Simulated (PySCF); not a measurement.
A geometry optimisation, step by step.

Species: Pt(allyl)Br(PH3), C₃H₈BrPPt (singlet state).
Bonds: Pt1–C2, Pt1–C3, Pt1–C4, Pt1–Br10, Pt1–P11, C2–C3, C3–C4. Hydrogens: H5, H6 on C2; H7 on C3; H8, H9 on C4; H12, H13, H14 on P11.

Computed by this run: PySCF 2.14.0, PBE0-D3(BJ)/def2-SVP geometry optimisation, gas phase, def2 core potentials past Kr; density fitting, grid level 1; the optimiser is geomeTRIC in internal coordinates, started from a GFN2-xTB structure with every atom displaced at random (about 0.03 Å). The frame can shift and turn from step to step; on so coarse a grid that alone can change the energy by a few meV, and forces under 0.02 eV/Å are noise.

Step 0: E = -85795.9472 eV, largest atomic force 11.349 eV/Å
```
atom  x, y, z in Å  |  force x, y, z in eV/Å
Pt1     0.364   -0.070   -0.370   -1.158   0.288  -0.407
C2      1.657    0.276    1.200    0.363  -0.013   0.303
C3      0.537   -0.506    1.634    9.131  -3.664   1.843
C4     -0.611    0.010    1.491  -11.073   2.329   0.867
H5      1.629    1.352    1.307   -0.090   0.542   0.161
H6      2.663   -0.112    1.229    0.427  -0.459  -0.070
H7      0.783   -1.553    1.909   -0.586   0.341  -0.099
H8     -0.847    1.081    1.652    0.390  -0.242  -0.162
H9     -1.551   -0.619    1.816    1.654   0.988  -0.965
Br10    1.844    0.345   -2.166    1.023   0.225  -1.267
P11    -1.297   -0.087   -1.972   -0.208   0.887  -0.656
H12    -0.999   -0.904   -3.056    0.045  -0.518  -0.476
H13    -1.520    1.108   -2.773    0.366  -0.422   0.623
H14    -2.673   -0.365   -1.856   -0.285  -0.280   0.305
```

Step 1: E = -85796.9308 eV, largest atomic force 2.094 eV/Å
```
atom  x, y, z in Å  |  force x, y, z in eV/Å
Pt1     0.362   -0.039   -0.385   -0.352   0.311  -0.216
C2      1.712    0.272    1.221   -0.507   0.190   0.332
C3      0.576   -0.492    1.663    2.064  -0.238   0.261
C4     -0.707    0.019    1.505   -1.014   0.386  -0.191
H5      1.699    1.362    1.362    0.004  -0.018  -0.077
H6      2.718   -0.158    1.224   -0.155  -0.185  -0.052
H7      0.782   -1.535    1.924   -0.384  -0.136  -0.065
H8     -0.922    1.085    1.644    0.152   0.007  -0.012
H9     -1.568   -0.622    1.721    0.058  -0.106  -0.139
Br10    1.942    0.389   -2.273   -0.206  -0.090   0.106
P11    -1.324   -0.093   -1.983    0.232  -0.146  -0.269
H12    -1.072   -0.941   -3.094   -0.063  -0.017   0.094
H13    -1.518    1.105   -2.711    0.060   0.101   0.071
H14    -2.701   -0.395   -1.775    0.112  -0.060   0.159
```

Step 2: E = -85797.0075 eV, largest atomic force 0.612 eV/Å
```
atom  x, y, z in Å  |  force x, y, z in eV/Å
Pt1     0.353   -0.021   -0.388   -0.309   0.195   0.013
C2      1.701    0.283    1.231    0.079   0.038   0.209
C3      0.592   -0.499    1.664    0.601   0.089   0.075
C4     -0.706    0.029    1.498   -0.003   0.019  -0.256
H5      1.700    1.373    1.368   -0.058  -0.064  -0.011
H6      2.697   -0.166    1.213   -0.034  -0.068  -0.058
H7      0.757   -1.558    1.895   -0.158  -0.030  -0.042
H8     -0.884    1.100    1.645   -0.044  -0.023   0.068
H9     -1.556   -0.630    1.675   -0.158  -0.031   0.000
Br10    1.894    0.393   -2.295   -0.050  -0.050  -0.006
P11    -1.309   -0.096   -1.979    0.153  -0.110  -0.140
H12    -1.080   -0.951   -3.087   -0.034   0.006   0.062
H13    -1.509    1.116   -2.682   -0.015   0.035   0.020
H14    -2.669   -0.417   -1.713    0.029  -0.005   0.065
```

Step 3: E = -85797.0264 eV, largest atomic force 0.246 eV/Å
```
atom  x, y, z in Å  |  force x, y, z in eV/Å
Pt1     0.346    0.001   -0.392   -0.163   0.115   0.113
C2      1.717    0.285    1.232    0.183  -0.007   0.110
C3      0.615   -0.494    1.658   -0.198   0.010   0.002
C4     -0.697    0.032    1.488    0.151  -0.078  -0.178
H5      1.721    1.371    1.380   -0.024  -0.003  -0.021
H6      2.705   -0.181    1.187   -0.003   0.005  -0.032
H7      0.747   -1.562    1.863    0.009  -0.019  -0.021
H8     -0.884    1.098    1.658   -0.017   0.030   0.061
H9     -1.557   -0.625    1.647    0.046   0.002   0.031
Br10    1.853    0.399   -2.325    0.025  -0.024  -0.055
P11    -1.307   -0.097   -1.970    0.053  -0.016  -0.018
H12    -1.099   -0.960   -3.072   -0.005  -0.008   0.013
H13    -1.529    1.120   -2.660   -0.038  -0.017  -0.007
H14    -2.650   -0.432   -1.651   -0.021   0.010   0.001
```

Step 4: E = -85797.0306 eV, largest atomic force 0.220 eV/Å
```
atom  x, y, z in Å  |  force x, y, z in eV/Å
Pt1     0.339    0.016   -0.393   -0.055   0.096   0.075
C2      1.732    0.284    1.228    0.095  -0.063   0.057
C3      0.629   -0.495    1.650   -0.217  -0.005  -0.034
C4     -0.684    0.036    1.487    0.141   0.000  -0.097
H5      1.739    1.369    1.382   -0.014   0.009  -0.017
H6      2.715   -0.189    1.164    0.010   0.018  -0.020
H7      0.750   -1.567    1.838    0.054   0.004  -0.011
H8     -0.872    1.099    1.679   -0.007  -0.009   0.038
H9     -1.541   -0.624    1.648    0.015  -0.013   0.036
Br10    1.826    0.404   -2.347    0.012  -0.018  -0.028
P11    -1.319   -0.093   -1.960    0.006   0.003   0.022
H12    -1.116   -0.963   -3.057    0.003  -0.013   0.003
H13    -1.562    1.117   -2.654   -0.024  -0.015  -0.015
H14    -2.656   -0.437   -1.622   -0.019   0.007  -0.010
```

Step 5: E = -85797.0330 eV, largest atomic force 0.104 eV/Å
```
atom  x, y, z in Å  |  force x, y, z in eV/Å
Pt1     0.323    0.044   -0.395    0.072   0.063  -0.022
C2      1.765    0.276    1.208   -0.039  -0.073  -0.032
C3      0.660   -0.499    1.630   -0.080  -0.045  -0.050
C4     -0.651    0.042    1.494   -0.017   0.027   0.069
H5      1.779    1.359    1.372    0.006   0.013  -0.008
H6      2.740   -0.206    1.105    0.020   0.025  -0.002
H7      0.774   -1.578    1.788    0.065   0.015   0.005
H8     -0.835    1.097    1.731    0.015  -0.020  -0.008
H9     -1.504   -0.622    1.670    0.012   0.003   0.006
Br10    1.765    0.418   -2.392   -0.007  -0.002   0.026
P11    -1.356   -0.081   -1.935   -0.055   0.010   0.038
H12    -1.156   -0.965   -3.021    0.005  -0.009   0.000
H13    -1.639    1.112   -2.643    0.009  -0.006  -0.014
H14    -2.682   -0.441   -1.570   -0.006   0.000  -0.009
```

Step 6: E = -85797.0332 eV, largest atomic force 0.130 eV/Å
```
atom  x, y, z in Å  |  force x, y, z in eV/Å
Pt1     0.311    0.060   -0.396    0.081   0.038  -0.054
C2      1.783    0.269    1.186   -0.076  -0.038  -0.062
C3      0.681   -0.507    1.615    0.029  -0.046  -0.036
C4     -0.629    0.041    1.506   -0.055   0.020   0.116
H5      1.802    1.351    1.355    0.010   0.008   0.004
H6      2.755   -0.213    1.059    0.016   0.018   0.002
H7      0.800   -1.587    1.758    0.031   0.011   0.009
H8     -0.806    1.092    1.766    0.020  -0.014  -0.026
H9     -1.478   -0.623    1.693   -0.011  -0.001  -0.009
Br10    1.726    0.433   -2.413   -0.007   0.005   0.038
P11    -1.386   -0.071   -1.917   -0.058   0.000   0.029
H12    -1.187   -0.962   -2.997    0.000  -0.004   0.001
H13    -1.687    1.113   -2.632    0.019   0.002  -0.010
H14    -2.707   -0.440   -1.540    0.001   0.001  -0.001
```

Step 7: E = -85797.0346 eV, largest atomic force 0.096 eV/Å
```
atom  x, y, z in Å  |  force x, y, z in eV/Å
Pt1     0.306    0.063   -0.398    0.040   0.024  -0.040
C2      1.790    0.266    1.170   -0.058  -0.001  -0.052
C3      0.692   -0.512    1.607    0.060  -0.032  -0.019
C4     -0.618    0.037    1.516   -0.036  -0.008   0.088
H5      1.810    1.348    1.341    0.007  -0.002   0.010
H6      2.762   -0.213    1.033    0.008   0.011  -0.001
H7      0.818   -1.592    1.747    0.002   0.001   0.007
H8     -0.790    1.088    1.780    0.014  -0.001  -0.021
H9     -1.466   -0.627    1.710   -0.011   0.003  -0.012
Br10    1.713    0.443   -2.416   -0.007   0.004   0.023
P11    -1.404   -0.066   -1.907   -0.032  -0.006   0.015
H12    -1.204   -0.957   -2.988   -0.006   0.000   0.004
H13    -1.706    1.117   -2.624    0.017   0.003  -0.007
H14    -2.723   -0.437   -1.529    0.002   0.003   0.005
```

Step 8: E = -85797.0357 eV, largest atomic force 0.055 eV/Å
```
atom  x, y, z in Å  |  force x, y, z in eV/Å
Pt1     0.301    0.065   -0.400    0.000   0.007  -0.008
C2      1.797    0.264    1.150   -0.018   0.021  -0.032
C3      0.706   -0.518    1.599    0.031  -0.011  -0.008
C4     -0.605    0.031    1.528    0.005  -0.031   0.045
H5      1.818    1.345    1.325    0.004  -0.007   0.014
H6      2.769   -0.212    1.001    0.005   0.007  -0.005
H7      0.838   -1.597    1.735   -0.011  -0.004   0.004
H8     -0.771    1.082    1.793    0.006   0.009  -0.012
H9     -1.452   -0.632    1.728   -0.006   0.003  -0.009
Br10    1.698    0.453   -2.419   -0.003   0.004   0.002
P11    -1.423   -0.062   -1.896   -0.007  -0.007   0.003
H12    -1.228   -0.951   -2.978   -0.010   0.003   0.004
H13    -1.726    1.123   -2.610    0.009   0.000  -0.006
H14    -2.740   -0.434   -1.513   -0.002   0.007   0.008
```

Step 9: E = -85797.0361 eV, largest atomic force 0.042 eV/Å
```
atom  x, y, z in Å  |  force x, y, z in eV/Å
Pt1     0.292    0.069   -0.402   -0.018  -0.010   0.013
C2      1.809    0.261    1.122    0.002   0.025  -0.013
C3      0.728   -0.525    1.587    0.010   0.005  -0.004
C4     -0.585    0.024    1.542    0.026  -0.032   0.011
H5      1.831    1.342    1.304    0.001  -0.006   0.015
H6      2.780   -0.211    0.956    0.002   0.005  -0.008
H7      0.864   -1.605    1.717   -0.014  -0.005   0.000
H8     -0.744    1.074    1.812   -0.001   0.008  -0.006
H9     -1.430   -0.639    1.751    0.000   0.004  -0.004
Br10    1.670    0.465   -2.430    0.001   0.003  -0.008
P11    -1.450   -0.056   -1.878    0.007  -0.007  -0.003
H12    -1.264   -0.944   -2.964   -0.012   0.001   0.003
H13    -1.758    1.129   -2.590    0.003  -0.001  -0.003
H14    -2.763   -0.429   -1.484   -0.005   0.010   0.008
```

Step 10: E = -85797.0363 eV, largest atomic force 0.029 eV/Å
```
atom  x, y, z in Å  |  force x, y, z in eV/Å
Pt1     0.288    0.070   -0.404   -0.016  -0.014   0.012
C2      1.817    0.261    1.106    0.004   0.017  -0.002
C3      0.742   -0.529    1.580    0.004   0.008  -0.003
C4     -0.572    0.019    1.549    0.023  -0.018  -0.002
H5      1.840    1.341    1.293   -0.001  -0.004   0.011
H6      2.787   -0.209    0.930    0.002   0.004  -0.009
H7      0.880   -1.608    1.707   -0.009  -0.003  -0.002
H8     -0.729    1.070    1.820   -0.002   0.004  -0.002
H9     -1.415   -0.644    1.764    0.001   0.001  -0.001
Br10    1.653    0.470   -2.439    0.000   0.001  -0.007
P11    -1.466   -0.053   -1.867    0.009  -0.005  -0.003
H12    -1.290   -0.940   -2.955   -0.010  -0.001   0.003
H13    -1.777    1.133   -2.576    0.001  -0.001  -0.001
H14    -2.777   -0.424   -1.464   -0.005   0.011   0.006
```

Task: Summarise the path.

Result: The energy falls by 105.07 kJ/mol from step 0 to step 10; nine tenths of that is first reached at step 1. It falls at every step. The largest force goes from 11.349 to 0.029 eV/Å. Among the bonds C3–C4 changes most, from 1.267 to 1.424 Å; the atoms move by 0.116 Å rms after alignment.

Task: Follow the three bonds and two angles with the largest change from start to end.

Result: 
```csv
step,E above end (kJ/mol),largest force (eV/Å),C3–C4 (Å),Pt1–Br10 (Å),Pt1–C2 (Å),C4–C3–H7 (°),Pt1–P11–H14 (°)
0,105.07,11.349,1.267,2.364,2.063,127.8,130.3
1,10.17,2.094,1.390,2.499,2.122,123.5,127.3
2,2.78,0.612,1.411,2.487,2.129,121.7,124.6
3,0.96,0.246,1.424,2.483,2.145,119.6,122.6
4,0.54,0.220,1.425,2.486,2.155,119.0,122.0
5,0.31,0.104,1.425,2.492,2.169,118.9,121.8
6,0.29,0.130,1.424,2.492,2.171,119.2,121.9
7,0.16,0.096,1.424,2.489,2.168,119.6,122.2
8,0.06,0.055,1.424,2.486,2.163,119.8,122.5
9,0.02,0.042,1.424,2.484,2.159,119.9,122.6
10,0.00,0.029,1.424,2.483,2.157,119.8,122.7
```

What follows is the cost of the whole optimisation. The run took 3.5 min on an Arm Neoverse V1 with one thread, on a shared host, and the process peaked at 0.68 GiB of memory.
